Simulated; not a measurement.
Results of a calculation; reference values are marked as such.
Neutral americium, configuration [Rn] 5f7 7s2.

Code: a radial shooting solver on a logarithmic mesh with Libxc functionals. Model: scalar-relativistic Kohn-Sham, r2SCAN, spin-polarised, spherical densities, finite nucleus; open shells are filled with parallel spins first (spin-orbit coupling, left out, can overturn this in heavy ions); meta-GGA in the generalised Kohn-Sham scheme; Fermi nuclear charge, rms radius 5.9048 fm.

Energy parts (hartree):
part                       energy
total                 -30369.9628
kinetic                36164.4330
electron-nucleus      -77293.8939
Hartree                11260.3704
exchange-correlation    -500.8723

Orbitals (lengths in bohr, moments of r in powers of bohr):
orbital  occ.  eigenvalue (hartree)      <r>
1s down     1             -4613.409  0.01301
1s up       1             -4613.409  0.01301
2s down     1             -874.6913  0.05458
2s up       1             -874.6909  0.05458
2p down     3             -718.6220  0.05131
2p up       3             -718.6219  0.05131
3s up       1             -223.6680   0.1408
3s down     1             -223.6299   0.1408
3p up       3             -180.5299   0.1458
3p down     3             -180.4900   0.1458
3d up       5             -144.7429   0.1329
3d down     5             -144.7127   0.1329
4s up       1             -58.32724   0.3039
4s down     1             -58.30934   0.3040
4p up       3             -44.20267   0.3284
4p down     3             -44.19126   0.3285
4d up       5             -30.52710   0.3403
4d down     5             -30.51289   0.3404
4f up       7             -16.29804   0.3340
4f down     7             -16.26681   0.3339
5s up       1             -13.14680   0.6296
5s down     1             -13.03865   0.6269
5p up       3              -8.75165   0.7094
5p down     3              -8.59833   0.7058
5d up       5              -4.22425   0.8270
5d down     5              -4.03203   0.8232
6s up       1              -1.96462    1.386
6s down     1              -1.79806    1.413
6p up       3              -0.90984    1.728
6p down     3              -0.79535    1.781
7s up       1              -0.15146    4.037
5f up       7              -0.14832    1.323
7s down     1              -0.13284    4.370

The highest occupied level is 7s down at -3.615 eV. Spin moment in Bohr magnetons: 7. Summed over all electrons, <r^2> = 97.34 bohr^2, which gives a Langevin (diamagnetic) susceptibility term of -77.1 x 10^-6 cm^3/mol. The electron density at the nucleus is 8.749e+06 e/bohr^3 (large components only).

Run time: the calculation behind this needed 1.8 s (wall time) on one thread (processor not recorded).
